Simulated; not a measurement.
Reaction (homolysis of the Al–H bond): `C[CH2][AlH][CH3]` → `C[CH2][Al][CH3]`• + H•

Isolated molecules relaxed with PBE0-D4/def2-TZVP; ΔE leaves out vibrations. CBS: MP2 limit from def2 TZ/QZ plus the TZ coupled-cluster correction, frozen cores. This one scheme is used for every species, atoms too. Functionals use def2-TZVPP. B3LYP here is the variant with VWN-RPA as its local correlation; programs differ in this. No spin–orbit coupling; open shells (•) take unrestricted orbitals. Each species was taken in one conformer, which may not be the lowest.

**Question.** What is ΔE at CCSD(T)/CBS? (Estimate.)

**Answer.** Computed: +3.87 eV.

**Question.** What do these levels give: PBE-D4, B3LYP-D4, BHLYP-D4, BHLYP, CAM-B3LYP, LC-ωPBE? (Best estimate.)

**Answer.** Computed: PBE-D4 3.56, B3LYP-D4 3.77, BHLYP-D4 3.80, BHLYP 3.81, CAM-B3LYP 3.83, LC-ωPBE 3.69 eV.

Largest T1 diagnostic among the species: 0.012.

From PBE to PBE0 (25 % exact exchange), in def2-TZVPP and without D4, ΔE moves by +0.05 eV. Leaving LDA and LC-ωPBE aside and taking each functional with its dispersion term where it has one, the values, not all of them listed here, spread over 0.43 eV, from revPBE-D4 to B97M-V. LDA lies +0.36 eV from PBE without D4, its usual overbinding.

Wall-clock times of runs on species here (12 to 13 atoms): revPBE-D4/def2-TZVPP single point (2 runs), 1.2 to 1.6 s each; CCSD(T)/def2-TZVPP single point (2 runs), 52 s to 5 min each. They ran on 4 threads of AMD EPYC 9R45 or Intel Xeon at 2.8 GHz. The hosts were shared, and the program was a development build.
